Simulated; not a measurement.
Start from `[CH3][Zn][CH2][CH2][GeH3]` and change one atom or group to get `[CH3][Zn][CH2]Cl`.

PBE0-D4/def2-TZVP geometries, multiplicity 1. Each molecule was computed in one conformer, which needn't be the lowest.

Scalar relativity is left out up to krypton.

```
                                      property  `[CH3][Zn][CH2][CH2][GeH3]`
         HOMO–LUMO gap (B3LYP/def2-TZVPP) / eV                         6.28
           HOMO–LUMO gap (PBE/def2-TZVPP) / eV                         4.90
            LUMO energy (PBE0/def2-TZVPP) / eV                        -0.10
         LUMO energy (ωB97M-V/def2-TZVPP) / eV                         1.19
size of the dipole moment (PBE/def2-TZVPP) / D                         0.92
          HOMO–LUMO gap (PBE0/def2-TZVPP) / eV                         6.74
```

Problem. Give the same properties after the change, and the shifts. (Best estimate.)

Solution. The calculation gave: 
| property | `[CH3][Zn][CH2]Cl` | shift |
| --- | --- | --- |
| HOMO–LUMO gap (B3LYP/def2-TZVPP) / eV | 6.16 | -0.12 |
| HOMO–LUMO gap (PBE/def2-TZVPP) / eV | 4.68 | -0.22 |
| LUMO energy (PBE0/def2-TZVPP) / eV | -0.39 | -0.29 |
| LUMO energy (ωB97M-V/def2-TZVPP) / eV | 0.96 | -0.23 |
| size of the dipole moment (PBE/def2-TZVPP) / D | 1.99 | 1.07 |
| HOMO–LUMO gap (PBE0/def2-TZVPP) / eV | 6.66 | -0.08 |

With PBE0 the HOMO falls by 0.21 eV and the LUMO falls by 0.29 eV, so the gap narrows by about 0.08 eV. PBE moves the HOMO by -0.12 eV and ωB97M-V by -0.24 eV. Dipoles are sizes alone; their direction can turn.

B3LYP here is the variant with VWN-RPA as its local correlation; programs differ in this.

Positive LUMOs are unbound, so they and the gaps depend on the basis.

Wall-clock times of runs on species here (9 to 15 atoms): PBE0-D4/def2-TZVPP single point (2 runs), 5.5 s each on 2 to 4 threads, plus one NVIDIA H100 GPU for one of the runs; PBE0-D4/def2-TZVP vibrational analysis, 3.3 min on one NVIDIA H100 GPU, with 2 threads. They ran on AMD EPYC 7R13 or Arm Neoverse N1. The hosts and some GPUs were shared, and the program was a development build.
